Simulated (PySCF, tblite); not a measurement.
Isomers of CH10N2OSi2. Computed values, GFN2-xTB/tblite, gas phase, harmonic and unscaled. The method is semi-empirical: single wavenumbers can be off by several per cent or more. Modes of hydrogen on silicon can be 10 to 20 % off. One conformer each.

Electronic energies: PBE0/pcSseg-1 single points on the GFN2-xTB geometries (PySCF, gas phase).

```
               SMILES  electronic energy, lowest = 0 (kcal/mol)
CN([SiH3])[Si@@H](N)O                                       0.6
   CN[Si@H](O)N[SiH3]                                       0.0
  CO[Si@@H](N)[SiH2]N                                      22.7
```

Problem. How do GFN2-xTB zero-point energies change the relative energies?

Solution. 
```tsv
SMILES	ZPE (kcal/mol)	of it from modes above 1550 cm⁻¹	electronic (kcal/mol)	with ZPE, lowest = 0 (kcal/mol)	lowest mode (cm⁻¹)	rings
CN[Si@H](O)N[SiH3]	72.5	40.7	0.0	0.0	44	0
CN([SiH3])[Si@@H](N)O	72.4	40.8	0.6	0.5	18	0
CO[Si@@H](N)[SiH2]N	73.6	41.8	22.7	23.8	28	0
```

The zero-point energies span 1.2 kcal/mol, from `CN([SiH3])[Si@@H](N)O` to `CO[Si@@H](N)[SiH2]N`. The order is unchanged.

Problem. And how do the electronic energies of GFN2-xTB itself compare?

Solution. `CN[Si@H](O)N[SiH3]` 0.0; `CN([SiH3])[Si@@H](N)O` 2.3; `CO[Si@@H](N)[SiH2]N` 32.4 kcal/mol, lowest = 0. Against the energies above, taken from the same isomer `CN[Si@H](O)N[SiH3]`, the largest difference is 9.7 kcal/mol.

Wall time of the runs with 16 atoms in the input: PBE0/pcSseg-1 NMR shielding in PySCF (3 runs), 21 to 49 s each. They ran on one thread of Arm Neoverse N1 or Arm Neoverse V2. The times give a sense of scale. The hosts were shared with other jobs, which can slow a run.
